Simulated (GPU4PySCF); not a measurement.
Mo(Cp)2(Cl)2 (C₁₀H₁₀Cl₂Mo), SMILES [Cl][Mo+2][Cl].c1cc[cH-]c1.c1cc[cH-]c1 (of its parts, which are bonded in the computed structure), neutral, multiplicity 1.

Geometry: B3LYP-D3(BJ)/def2-TZVP. The spin state was assumed, not searched. The isomer is the one that the SMILES or the coordinates give; other isomers of the formula were not compared. The def2 effective core potentials stand for the cores of Mo; spin–orbit coupling is left out.

Level of theory: M06-2X/def2-TZVPD run with GPU4PySCF.

Isolated molecule, no solvent.

Computed frontier levels, gap, dipole moment and polarisability:
- highest occupied level = -6.97 eV
- lowest empty level = -0.72 eV
- orbital gap = 6.25 eV
- dipole moment = 7.35 D
- quadrupole, principal values (traceless, Buckingham form, about the centre of nuclear charge) = -6.42, -4.38, 10.80 D·Å
- mean static polarisability = 167.3 bohr³ (24.79 Å³)
- polarisability, principal values = 155.4, 164.7, 181.8 bohr³
